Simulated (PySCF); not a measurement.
C₆ coefficients of unlike pairs at UHF

Calculated with PySCF 2.14 from the dipole response of each species, C₆(A,B) = (3/π) ∫ α_A(iu) α_B(iu) du, in atomic units, from isotropic polarisabilities. For ions this is the dispersion term alone; charge-induced terms of lower order in 1/R come first.

| species | configuration | basis | relativity | α (bohr³) | C₆ (like pair) |
| --- | --- | --- | --- | --- | --- |
| Ag(3+) | [Kr] 4d8 (3F) | aug-cc-pVTZ-PP with one added diffuse shell each of s, p, d, f, g type with ECP28MDF (7s7p6d4f3g) | core potential | 3.752 | 16.63 |
| Pd+ | [Kr] 4d9 (2D) | aug-cc-pVTZ-DK (9s8p6d3f2g) | spin-free X2C | 9.829 | 59.07 |
| Pt+ | [Xe] 4f14 5d9 (2D) | aug-cc-pVQZ-PP with ECP60MDF (7s7p6d4f3g2h) | core potential | 14.77 | 108.8 |
| Rn+ | [Xe] 4f14 5d10 6s2 6p5 (2P) | aug-cc-pwCVTZ-DK3 with one added diffuse shell each of s, d, f type (12s10p9d6f1g) | spin-free X2C | 21.59 | 219.9 |

Problem. Estimate C₆ for Pt+ with Pd+.

Solution. The integral gives 79.89. The combination rule 2 C_A C_B / (C_A α_B/α_A + C_B α_A/α_B) gives 79.75 and the geometric mean 80.16.

No spin-orbit coupling is included.

The other pairs:

```csv
pair,C₆
"Pt+, Ag(3+)",40.40
"Rn+, Pd+",112.5
"Pd+, Ag(3+)",30.46
"Rn+, Ag(3+)",55.82
"Rn+, Pt+",154.1
```
